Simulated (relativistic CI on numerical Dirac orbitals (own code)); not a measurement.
Computed by Dirac-Coulomb-Breit CI, separate exchange-only KLI orbitals for each configuration, model QED (radiative potential, 1s self-energy scaled to tabulated hydrogen-like ionisation energies), unscaled Slater integrals (own radial code, finite nucleus).

The strongest absorption lines from the ground level of an ion, among the configurations computed and to levels below about 469 eV (vacuum wavelength in Å, gf): 29.259 (0.87), 29.360 (3.4), 29.440 (2.8), 29.466 (2.8), 29.490 (0.94), 29.710 (6.5), 30.065 (0.59), 36.217 (0.54).

**Question.** Which ion is it?
A. No LXII
B. Bk LV
C. Bk LVII
D. Fr XLVII

**Answer.** C. Bk LVII has 41 electrons and the ground level 4s2 4p6 4d5 2D_5/2; the strongest line goes to 4s2 4p6 4d4 4f 2F°_7/2. The pattern of lines fixes the number of electrons, and along that sequence the line energies rise steadily with the charge (about as its square where n changes within one kind of shell, about linearly where n is kept but much faster in heavy ions where fine structure, which grows about as Z⁴, sets the gap, and irregularly where shells cross), which fixes Z. Configurations outside the model, such as inner-shell arrays, can give stronger lines. At this charge energies of transitions that change n are usually good to better than 1 %, and those within a shell (Δn = 0) to a few per cent.

LS names give the leading component of a level, which can be under half, so a name can repeat, a term be missing and a line seem to break the LS rules.

The calculation behind this took 0.83 s (wall time) on one thread of Intel Xeon 6975P-C (Granite Rapids). The host was shared with other jobs, which can slow a run.
